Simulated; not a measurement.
Pa17+, configuration [Xe] 4f14 5d6.

Method: scalar-relativistic Kohn-Sham, PBEsol, spin-polarised, spherical densities, finite nucleus; open shells are filled with parallel spins first (spin-orbit coupling, left out, can overturn this in heavy ions); Fermi nuclear charge, rms radius 5.6995 fm; computed with a radial shooting solver on a logarithmic mesh with Libxc functionals.

Energy parts (hartree):
part                       energy
total                 -27091.8090
kinetic                31690.6995
electron-nucleus      -67536.4829
Hartree                 9197.6326
exchange-correlation    -443.6581

Orbitals (lengths in bohr, moments of r in powers of bohr):
orbital  occ.  eigenvalue (hartree)      <r^2>
1s up       1             -4159.522  0.0002703
1s down     1             -4159.521  0.0002703
2s up       1             -784.5428   0.004042
2s down     1             -784.5082   0.004042
2p up       3             -656.7939   0.003591
2p down     3             -656.7640   0.003591
3s up       1             -206.3275    0.02588
3s down     1             -206.3109    0.02588
3p up       3             -170.7370    0.02762
3p down     3             -170.7191    0.02761
3d up       5             -139.2353    0.02297
3d down     5             -139.2083    0.02297
4s up       1             -60.99969     0.1195
4s down     1             -60.96718     0.1195
4p up       3             -49.33317     0.1389
4p down     3             -49.30189     0.1389
4d up       5             -37.39061     0.1514
4d down     5             -37.35369     0.1512
4f up       7             -24.67462     0.1508
4f down     7             -24.63419     0.1502
5s up       1             -22.21646     0.4954
5s down     1             -22.05486     0.4930
5p up       3             -18.45903     0.6068
5p down     3             -18.27486     0.6049
5d up       5             -14.33674     0.7668
5d down     1             -14.14332     0.7679

The highest occupied level is 5d down at -384.86 eV. Summed over all electrons, <r^2> = 14.40 bohr^2, which gives a Langevin (diamagnetic) susceptibility term of -11.4 x 10^-6 cm^3/mol.

Timing: the calculation behind this needed 0.35 s (wall time) on one thread (processor not recorded).
